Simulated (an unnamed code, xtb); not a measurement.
One start relaxed at several levels (xtb for GFN2-xTB, else the unnamed code in def2-TZVP; the unnamed code runs restricted): SiH(Me)3 (intended: SMILES C[SiH](C)C), all coordinates scaled by 0.88.

```xyz
14

Si    -0.0637     0.3404     0.2969
C     -1.3007    -0.7776     0.4575
C     -0.0628     0.9605    -1.2581
C      1.4043    -0.4031     0.6088
H     -0.2448     1.3086     1.1435
H     -1.1926    -1.5120    -0.1457
H     -1.3301    -1.1369     1.3431
H     -2.1519    -0.3816     0.2793
H      0.6260     1.6131    -1.3721
H      0.0792     0.2768    -1.9126
H     -0.8952     1.3829    -1.4630
H      1.5824    -1.1068    -0.0139
H      1.4223    -0.7838     1.4852
H      2.1277     0.2193     0.5509
```
Charge 0, spin multiplicity 1.

Bonds are judged by distance (1.2 times the sum of covalent radii, 1.32 for bridging hydrogen, 1.5 where pieces are held stiffly; atoms across a flat four-ring of two O, N, S or halogen bridges, and doubly bridged s-block atoms, are not joined).

| level | first stationary point | lowering from it (kcal/mol) | final structure | point group | C–Si bonds (Å) | C–H bonds (Å) | Si–H bonds (Å) | lowest mode (cm⁻¹) | rough cost (core-s, shared machine) |
|---|---|---|---|---|---|---|---|---|---|
| GFN2-xTB | minimum | 0.0 | same bonds | C3v | 1.903 | 1.086 to 1.087 | 1.475 | 103 | - |
| PBE | minimum | 0.0 | same bonds | C3v | 1.886 | 1.100 to 1.101 | 1.504 | 144 | 200 |
| PBE0 | minimum | 0.0 | same bonds | C3v | 1.875 | 1.093 to 1.094 | 1.495 | 148 | 400 |

GFN2-xTB: Another start of this set ends 8.66 kcal/mol lower at this level (CC(C)[SiH3]; Cs).
